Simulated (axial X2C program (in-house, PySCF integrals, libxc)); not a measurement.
# A run on SgSi⁺ without results

A two-component calculation with an axial X2C code built on PySCF integrals.

Input and command:
```json
{"zs": [106, 14], "q": 1, "bas": ["dyall-cv3z", "dyall-v3z"], "r0": 2.59, "eom": "ip", "rq": 0, "thr": -2.0, "nmax": 95, "grid": [1, 0.96, 1.045, 0.92, 1.09, 1.15]}
```
```bash
python soeom.py task.json out
```

Keys: zs atomic numbers; q charge; bas basis sets; r0 starting distance in Å; eom kind of EOM run; rq charge at which the geometry is sought; thr threshold in hartree for freezing inner shells (an s shell follows its p shell); nmax most natural virtual spinors; grid distances as factors.

Outcome:

The program refused: none of the low determinants of the reference species is a closed shell, which the EOM method needs.
